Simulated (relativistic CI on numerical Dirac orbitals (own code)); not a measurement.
# Fl XXXVI: sensitivity of the levels to the model

Base calculation: Dirac-Coulomb-Breit CI, orbitals from a KLI potential per configuration, model QED, unscaled Slater integrals.

Configuration list (outside the closed core [Kr] 4d10 4f14): 5s²5p⁶5d¹⁰5f, 5s²5p⁶5d¹⁰6s, 5s²5p⁶5d¹⁰5g, 5s²5p⁶5d⁹5f², 5s²5p⁶5d¹⁰6p, 5s²5p⁶5d⁹5f6s, 5s²5p⁶5d⁹5f5g, 5s²5p⁶5d¹⁰6d, 5s²5p⁵5d¹⁰5f², 5s²5p⁶5d⁹5f6p, 5s²5p⁶5d¹⁰6f, 5s²5p⁶5d¹⁰7s, 5s²5p⁵5d¹⁰5f5g, 5s²5p⁶5d¹⁰7p, 5s5p⁶5d¹⁰5f², 5s²5p⁶5d¹⁰6g, 5s²5p⁶5d¹⁰7d, 5s²5p⁵5d¹⁰5f6s, 5s²5p⁶5d¹⁰8s. Double excitations out of closed p, d and f shells are left out; levels of such configurations are missing from the list, as are those of other unlisted configurations, and high levels can miss mixing partners.

Variants: (1) P86 correlation estimate; (2) configuration mixing switched off; (3) one mean potential for all configurations. Shifts of the energy above 5s²5p⁶5d¹⁰5f ²F°5/2, in cm⁻¹, for the lowest level and the first level of each name with at least 55 % of one term (blank where a level changes its place among those of its configuration and J or its character, or is not in the variant):

```tsv
Level	Base	Δ(1)	Δ(2)	Δ(3)
5s²5p⁶5d¹⁰5f ²F°5/2	0	0	0	0
5s²5p⁶5d¹⁰5f ²F°7/2	83910	0	-101	-75
5s²5p⁶5d¹⁰6s ²S1/2	263972	+7891	+1593	-2467
5s²5p⁶5d¹⁰6p ²P°1/2	714320	+11222	-1755	-3094
5s²5p⁶5d¹⁰6p ²P°3/2	1571477	+11209	-816	-2301
5s²5p⁶5d⁹5f² ⁴F3/2	1669475	+1441	-12754	-1889
5s²5p⁶5d⁹5f² ⁴P1/2	1737994	+1440	-12247	-1880
5s²5p⁶5d⁹5f² ⁴K15/2	1766858	+1440	-10008	-1931
5s²5p⁶5d⁹5f² ²L17/2	1788459	+1440	-9512	-1931
5s²5p⁶5d⁹5f² ²D3/2	1798249	+1440	-12465	-1916
5s²5p⁶5d⁹5f² ⁴K17/2	1849909	+1440	-9545	-1966
5s²5p⁶5d⁹5f6s ⁴P°1/2	1929464	+9100	-13389	-4077
```

At this charge transitions that keep the count of f electrons are usually good to a few per cent. Terms inside the open d or f shell come out 10 to 20 % too wide with unscaled integrals. Levels that differ in their count of f electrons can be misplaced by several ten thousand cm⁻¹, since the correlation energy of f electrons is missing or only estimated; rates across such gaps can be off by orders of magnitude.

Ionisation energy from one configuration of each of the two ions, the ground ones as tabulated or assumed: base 1051.24 eV; P86 correlation estimate 1053.28 eV.

LS names give the leading component of a level, which can be under half, so a name can repeat, a term be missing and a line seem to break the LS rules.

Cost: 4 timed runs behind this took 1.8 to 3.6 s of wall time each, on one thread of Arm Neoverse N1. The hosts were shared with other jobs, which can slow a run.
